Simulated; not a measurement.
Reactions of CH₈SeSi₂ (`[SiH3]C[Se][SiH3]`).

Isolated molecules relaxed with PBE0-D4/def2-TZVP; ΔE leaves out vibrations. CBS: MP2 limit from def2 TZ/QZ plus the TZ coupled-cluster correction, frozen cores. This one scheme is used for every species, atoms too. Functionals use def2-TZVPP. B3LYP here is the variant with VWN-RPA as its local correlation; programs differ in this. No spin–orbit coupling; open shells (•) take unrestricted orbitals. Spin–orbit coupling would lower the free atoms: a little for C, Si; clearly for Se. def2 core potentials past Kr. For Ge, In, Se outer-core shells are correlated without core-valence functions, so the limit isn't a true one: a few kJ/mol of doubt a bond, and 10 to 20 or more in all where bonds break to atoms. Scalar relativity is left out up to krypton. One conformer a species, not always the lowest.

```csv
reaction,B3LYP-D4 (eV)
`[SiH3]C[Se][SiH3]` + `[AlH3]` → `[AlH2][Se][SiH3]` + `C[SiH3]`,-1.90
`[SiH3]C[Se][SiH3]` + `C=C1CC1F` → `C=C1CC1(F)[SiH3]` + `[SiH3]C[SeH]`,0.64
`[SiH3]C[Se][SiH3]` → C• + 8 H• + Se• + 2 Si•,38.61
`[SiH3]C[Se][SiH3]` → `[SiH3]C[SeH]` + `[SiH2]`,3.00
`[SiH3]C[Se][SiH3]` + `[CH3][In]([OH])[F]` → `[CH3][In]([F])[O][SiH3]` + `[SiH3]C[SeH]`,-0.48
`[SiH3]C[Se][SiH3]` → `C[Se][SiH3]` + `[SiH2]`,2.35
`[SiH3]C[Se][SiH3]` + `F[B](Cl)[GeH3]` → `[SiH3][Se][GeH3]` + `FB(Cl)C[SiH3]`,-1.50
`[SiH3]C[Se][SiH3]` + `[OH][Zn][O][SiH3]` → `[SiH3][O][Zn][O][SiH3]` + `C[Se][SiH3]`,-1.14
`[SiH3]C[Se][SiH3]` + `[CH3][In]([OH])[F]` → `[CH3][In]([F])[O][SiH3]` + `C[Se][SiH3]`,-1.13
`[SiH3]C[Se][SiH3]` + `NC(O)(F)F` → `OC(F)(F)N[SiH3]` + `C[Se][SiH3]`,-0.55
```

(1) Give the CCSD(T)/CBS values in the same order. (An estimate is asked.)

Largest T1 diagnostic: 0.016, for `[OH][Zn][O][SiH3]`.

Answers

(1) Computed: -1.96, 0.66, 38.79, 3.06, -0.49, 2.42, -1.49, -1.13, -1.14, -0.52 eV.

Wall-clock times of runs on species here (3 to 13 atoms): PBE0-D4/def2-TZVPP single point (18 runs), 0.25 to 9.5 s each on 2 to 4 threads, plus one NVIDIA H100 GPU for one of the runs; PBE0-D4/def2-TZVP vibrational analysis (14 runs), 0.9 s to 4.7 min each on 2 to 4 threads, plus one NVIDIA H100 GPU for 2 of the runs. They ran on various AMD EPYC, Arm Neoverse and Intel Xeon processors (where recorded). Some hosts and some GPUs were shared with other jobs. The program was a development build.
